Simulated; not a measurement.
An input meant for the cluster PbSe2 (charge 0, singlet).

```yaml
crystal:
  periodic: [false, false, false]
  atoms:
    - {symbol: Pb, position_ang: [-1.470071, 0.373444, 0.302783]}
    - {symbol: Se, position_ang: [0.387949, -0.703439, -1.149326]}
    - {symbol: Se, position_ang: [0.387949, -0.703439, -1.199326]}
basis:
  gaussian: {orbitals: def2-SVP}
hamiltonian: {xc: {name: PBE}}
scf: {omitted_lower_state_checks: [starts]}
```

```sh
$ dft run in.yaml --threads 4 --pin off --events-out ev --progress --plain --max-ram 3916MiB
```

It prints (some lines left out):

```
Functional definition: PBE
968 factors; their error is unknown
mean field evaluation 1: about 84881.5281 eV, gradient 2.4e2 eV
mean field evaluation 2: about 84871.6978 eV, gradient 7.1e1 eV
mean field evaluation 4: about 84869.9295 eV, gradient 2.3e1 eV
mean field evaluation 8: about 84867.8285 eV, gradient 7.5e0 eV
mean field evaluation 16: about 84867.3955 eV, gradient 5.9e-2 eV
a density is far from that of the atoms, so the factors are made again for it
1180 factors; integrals over basis functions are off by at most 5.9e-5 eV
mean field 84867.40347928 eV, 3118.8195526713 hartree, gradient 1.8e-5 eV, S^2 0.000000; 0 other end points of the search recorded, 0 dependent functions left out
reference 84867.40345551 eV, 3118.8195517979 hartree; 45, 45 occupied and 45, 45 virtual orbitals, 1180 factors
Total energy: 84867.40345551 eV, 3118.8195517979 hartree
Checks for a lower state left out: starts
```

**Question.** What is wrong with this run?

**Answer.** One atom was put on top of another. The calculation finished and met its thresholds. The result belongs to that input, not to the species as meant.

The run behind this (3 atoms in its input) needed 3.6 s (wall time) on 4 threads of AMD EPYC 7B13. The host was shared, and the program was a development build.
